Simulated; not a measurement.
Reaction (redistribution): `C[B]([GeH3])[AlH][F]` + `CC[BH][AlH2]` → `C[B]([AlH2])[GeH3]` + `CC(F)[BH][AlH2]`

Program: an electronic-structure code. Geometries: PBE0-D4/def2-TZVP. ΔE: electronic, gas phase. CBS: MP2 limit from def2 TZ/QZ plus the TZ coupled-cluster correction, frozen cores. DFT in def2-TZVPP. For Ge outer-core shells are correlated without core-valence functions, which leaves a few kJ/mol of doubt a bond. Scalar relativity is left out up to krypton. Each species was taken in one conformer, which may not be the lowest. Close contacts that the SMILES don't draw, and that count in the energies: Al···F 2.07 Å in `CC(F)[BH][AlH2]`.

| level | ΔE (kcal/mol) |
| --- | --- |
| r2SCAN | 55.6 |
| MP2/def2-QZVPP | 62.0 |

(1) What does CCSD(T)/CBS give? (Estimate.)

Largest T1 diagnostic among the species: 0.013.

Answers

(1) The program gave: +58.9 kcal/mol. The listed levels differ from it by -3.3, 3.1 kcal/mol.

The D4 term adds −0.7 kcal/mol with B3LYP and −0.4 kcal/mol with PBE0; it sums over pairs of atoms, weighted by their polarisabilities, and B3LYP, whose exchange is more repulsive, gets the larger term. From PBE to PBE0 (25 % exact exchange), in def2-TZVPP and without D4, ΔE moves by +1.7 kcal/mol.

B3LYP here is the variant with VWN-RPA as its local correlation; programs differ in this.

CCSD(T)/CBS has its own doubt, a few kJ/mol and more with outer-core shells, so smaller differences from it don't rank the levels.

Wall-clock times of runs on species here (12 atoms): PBE0-D4/def2-TZVPP single point (4 runs), 3.4 to 6 s each; MP2/def2-QZVPP single point (4 runs), 26 to 63 s each; PBE0-D4/def2-TZVP vibrational analysis (3 runs), 3.3 to 4.2 min each; CCSD(T)/def2-TZVPP single point (4 runs), 2.2 to 9.8 min each. They ran on 2 to 4 threads of various AMD EPYC and Arm Neoverse processors. The hosts were shared, and the program was a development build.
